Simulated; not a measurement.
Values are calculated unless marked as measured or tabulated.
Initial-state core-level shifts of neutral dubnium when its valence configuration changes from [Rn] 5f14 6d3 7s2. Level of theory: scalar-relativistic Kohn-Sham, LDA (Slater exchange, Perdew-Wang correlation), spin-polarised, spherical densities, finite nucleus; open shells are filled with parallel spins first (spin-orbit coupling, left out, can overturn this in heavy ions); Fermi nuclear charge, rms radius 5.96 fm (estimated from 0.836 A^(1/3) + 0.57 fm) (a radial shooting solver on a logarithmic mesh with Libxc functionals). Shifts are changes of the shell-averaged eigenvalues in eV (positive: less bound); the change of the density at the nucleus, which sets a Mossbauer isomer shift, is in e/bohr^3, on a base of 2.126e+07.

| valence | 1s | 2p | 3s | 4f | density at nucleus |
|---|---|---|---|---|---|
| 5f13 6d4 7s2 | -6.380 | -6.708 | -7.220 | -7.126 | +406 |
| 5f12 6d5 7s2 | -12.922 | -13.603 | -14.686 | -14.463 | +822 |
| 5f13.5 6d3 7s2 7p0.5 | -4.788 | -4.973 | -5.213 | -5.168 | +287 |
| 5f14 6d3 7p2 | -3.493 | -3.449 | -3.453 | -3.461 | -1168 |
| 5f14 6d2 7s2 7p1 | -3.148 | -3.198 | -3.179 | -3.176 | +166 |
| 5f14 6d3.5 7s1.5 | +0.565 | +0.595 | +0.588 | +0.586 | -303 |
| 5f13 6d3 7s2 7p1 | -9.747 | -10.130 | -10.622 | -10.522 | +587 |
| 5f14 6d3 7s1 7p1 | -1.712 | -1.693 | -1.695 | -1.699 | -520 |
| 5f14 6d4 7p1 | -0.684 | -0.597 | -0.615 | -0.624 | -1174 |

Time and hardware: 10 timed runs behind this needed 0.46 to 0.52 s of wall time each (median 0.48 s), on one thread (processor not recorded).
